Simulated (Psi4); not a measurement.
AlP, triplet, at a GFN2-xTB geometry (such geometries of metal compounds can be far from the true shape).

The Psi4 input:
```
memory 2 GB

molecule {
0 3
Al   -0.00000000   -0.00000000   -1.17855553
P     0.00000000    0.00000000    1.02141479
}

set {
  basis def2-svp
  reference uks
}

energy('tpss')
print_variables()
```

Question: What does this run give for the number of basis functions, dipole moment?

Answer: 
```yaml
number_of_basis_functions: 36
dipole_moment: 2.13 D
```

These values belong to the state on which the SCF converged, which isn't shown to be the lowest.
